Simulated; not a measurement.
**Nudged elastic band run: H₃OSbSe**

The input (input.yaml):

```yaml
crystal:
  periodic: [false, false, false]
  atoms:
    - { symbol: O, position_ang: [-1.249384, -1.126367, -0.4975] }
    - { symbol: Se, position_ang: [0.169334, -1.474411, 0.583338] }
    - { symbol: Sb, position_ang: [1.524305, 0.712849, 0.409034] }
    - { symbol: H, position_ang: [-1.908364, -0.696252, 0.063345] }
    - { symbol: H, position_ang: [1.287386, 0.852894, -1.28277] }
    - { symbol: H, position_ang: [0.176732, 1.731297, 0.724563] }
basis:
  gaussian: { orbitals: def2-SVP }
hamiltonian:
  xc: pbe0
neb:
  order_check: false
  images: 9
  f_tol: 0.03
  max_iterations: 28
  final_atoms:
    - { symbol: O, position_ang: [-1.48737232, -1.46782527, -0.46227011] }
    - { symbol: Se, position_ang: [0.0321237, -1.18110464, 0.50215915] }
    - { symbol: Sb, position_ang: [0.49069852, 1.19776059, -0.37869642] }
    - { symbol: H, position_ang: [-2.2173283, -1.19920206, 0.11054524] }
    - { symbol: H, position_ang: [2.09679646, 0.87514804, -0.8996929] }
    - { symbol: H, position_ang: [1.08509095, 1.77523333, 1.12796504] }
  initial_path:
    images:
      - { positions_ang: [[-1.249384, -1.126367, -0.4975], [0.169334, -1.474411, 0.583338], [1.524305, 0.712849, 0.409034], [-1.908364, -0.696252, 0.063345], [1.287386, 0.852894, -1.28277], [0.176732, 1.731297, 0.724563]] }
      - { positions_ang: [[-1.25926155, -1.12219882, -0.5031709], [0.16626168, -1.42216293, 0.57915568], [1.43453667, 0.78966586, 0.32245902], [-1.94246376, -0.75470874, 0.05539471], [1.38119161, 0.77258668, -1.3124387], [0.21974434, 1.73682796, 0.85861019]] }
      - { positions_ang: [[-1.26913909, -1.11803065, -0.5088418], [0.16318936, -1.36991486, 0.57497336], [1.34476835, 0.86648272, 0.23588404], [-1.97656353, -0.81316548, 0.04744441], [1.47499722, 0.69227935, -1.34210739], [0.26275669, 1.74235891, 0.99265738]] }
      - { positions_ang: [[-1.27901664, -1.11386247, -0.51451269], [0.16011704, -1.31766678, 0.57079104], [1.25500002, 0.94329957, 0.14930906], [-2.01066329, -0.87162222, 0.03949412], [1.56880283, 0.61197203, -1.37177609], [0.30576903, 1.74788987, 1.12670456]] }
      - { positions_ang: [[-1.28889419, -1.10969429, -0.52018359], [0.15704473, -1.26541871, 0.56660872], [1.1652317, 1.02011643, 0.06273407], [-2.04476305, -0.93007896, 0.03154383], [1.66260845, 0.53166471, -1.40144478], [0.34878137, 1.75342082, 1.26075175]] }
      - { positions_ang: [[-1.29877174, -1.10552611, -0.52585449], [0.15397241, -1.21317064, 0.5624264], [1.07546337, 1.09693329, -0.02384091], [-2.07886282, -0.9885357, 0.02359353], [1.75641406, 0.45135739, -1.43111348], [0.39179371, 1.75895178, 1.39479894]] }
      - { positions_ang: [[-1.33649185, -1.17798594, -0.51313761], [0.12960267, -1.20675744, 0.55037295], [0.9585104, 1.11709875, -0.09481201], [-2.10655591, -1.03066897, 0.04098387], [1.82449054, 0.53611552, -1.32482936], [0.53045316, 1.76220809, 1.34143216]] }
      - { positions_ang: [[-1.37421197, -1.25044578, -0.50042074], [0.10523292, -1.20034424, 0.5383195], [0.84155743, 1.13726421, -0.16578311], [-2.13424901, -1.07280224, 0.05837421], [1.89256702, 0.62087365, -1.21854524], [0.66911261, 1.7654644, 1.28806538]] }
      - { positions_ang: [[-1.41193209, -1.32290561, -0.48770386], [0.08086318, -1.19393104, 0.52626605], [0.72460446, 1.15742967, -0.23675421], [-2.16194211, -1.11493551, 0.07576456], [1.9606435, 0.70563178, -1.11226113], [0.80777205, 1.76872071, 1.2346986]] }
      - { positions_ang: [[-1.44965221, -1.39536544, -0.47498699], [0.05649344, -1.18751784, 0.5142126], [0.60765149, 1.17759513, -0.30772531], [-2.1896352, -1.15706879, 0.0931549], [2.02871998, 0.79038991, -1.00597701], [0.9464315, 1.77197702, 1.18133182]] }
      - { positions_ang: [[-1.48737232, -1.46782527, -0.46227011], [0.0321237, -1.18110464, 0.50215915], [0.49069852, 1.19776059, -0.37869642], [-2.2173283, -1.19920206, 0.11054524], [2.09679646, 0.87514804, -0.8996929], [1.08509095, 1.77523333, 1.12796504]] }
```

Command:

```bash
$ dft run input.yaml --threads 1 --pin off --max-ram 2048MiB --backend cpu --events-out ev --progress --plain --runs-dir out
```

Output, in part (warnings, iteration lines, the closing report on the highest movable image, with atoms numbered from 0):

```
NEB end point (image 0): max|allowed force component| = 8.384e-3 eV/Å (the criterion of neb.relax_end_points is 1.000e-2)
NEB end point (image 10): max|allowed force component| = 1.000e-2 eV/Å (the criterion of neb.relax_end_points is 1.000e-2)
NEB iter   1: max|band force component| = 3.001e0 eV/Å  barrier→ = 3.2668 eV  barrier← = 3.2725 eV  Δτ_max = 0.1960 Å  (326 SCF iters)
NEB iter   2: max|band force component| = 1.338e0 eV/Å  barrier→ = 2.4635 eV  barrier← = 2.4692 eV  Δτ_max = 0.2000 Å  (303 SCF iters)
NEB iter   3: max|band force component| = 1.454e0 eV/Å  barrier→ = 2.0159 eV  barrier← = 2.0216 eV  Δτ_max = 0.2000 Å  (270 SCF iters)
NEB iter   4: max|band force component| = 9.243e-1 eV/Å  barrier→ = 1.6894 eV  barrier← = 1.6951 eV  Δτ_max = 0.1725 Å  (271 SCF iters)
NEB iter   5: max|band force component| = 4.354e-1 eV/Å  barrier→ = 1.7086 eV  barrier← = 1.7143 eV  CI = image 6  Δτ_max = 0.0764 Å  (280 SCF iters)
NEB iter   6: max|band force component| = 2.961e-1 eV/Å  barrier→ = 1.7023 eV  barrier← = 1.7081 eV  CI = image 6  Δτ_max = 0.0180 Å  (271 SCF iters)
NEB iter   7: max|band force component| = 1.193e-1 eV/Å  barrier→ = 1.7006 eV  barrier← = 1.7063 eV  CI = image 6  Δτ_max = 0.0215 Å  (272 SCF iters)
NEB iter   8: max|band force component| = 3.484e-2 eV/Å  barrier→ = 1.7000 eV  barrier← = 1.7057 eV  CI = image 6  Δτ_max = 0.0063 Å  (278 SCF iters)
NEB iter   9: max|band force component| = 1.298e-2 eV/Å  barrier→ = 1.6999 eV  barrier← = 1.7056 eV  CI = image 6  Δτ_max = 0.0000 Å  (470 SCF iters)
Total energy: -73961.37563523 eV, -2718.0304217737 hartree
Atom 0 at    -1.580018    -1.478540    -0.468801 Å, force     0.006136     0.005330     0.009494 eV/Å
Atom 1 at    -0.013986    -1.406147     0.465399 Å, force     0.000378    -0.006623    -0.005608 eV/Å
Atom 2 at     0.995316     0.772025     0.051448 Å, force    -0.001934     0.002153     0.005762 eV/Å
Atom 3 at    -2.242294    -1.026977     0.072862 Å, force    -0.004958    -0.001046    -0.005492 eV/Å
Atom 4 at     2.057867     1.069314    -1.202661 Å, force     0.000872    -0.001885    -0.003623 eV/Å
Atom 5 at     0.783125     2.070335     1.081763 Å, force    -0.000494     0.002071    -0.000533 eV/Å
Dipole moment:     0.000659     0.307666     0.221920 e Å
```

The run converged. A vibrational analysis at the climbing image gives one clearly imaginary mode, 799i cm⁻¹: a first-order saddle point.

Final band (atoms are numbered from 1 in the order of the input):

| image | path coordinate (Å) | energy (kcal/mol) | height of Sb3 over the plane of its neighbours (Å) |
| --- | --- | --- | --- |
| 0 | 0.00 | 0.0 | 1.04 |
| 1 | 0.31 | 0.4 | 1.00 |
| 2 | 0.62 | 1.7 | 0.95 |
| 3 | 0.92 | 4.4 | 0.85 |
| 4 | 1.23 | 10.9 | 0.64 |
| 5 | 1.54 | 27.1 | 0.30 |
| 6 | 1.85 | 39.2 | -0.05 |
| 7 | 2.14 | 27.2 | -0.38 |
| 8 | 2.43 | 9.3 | -0.69 |
| 9 | 2.72 | 1.3 | -0.93 |
| 10 | 3.01 | -0.1 | -1.04 |

Run time: 11 min on 1 CPU thread of a shared host.
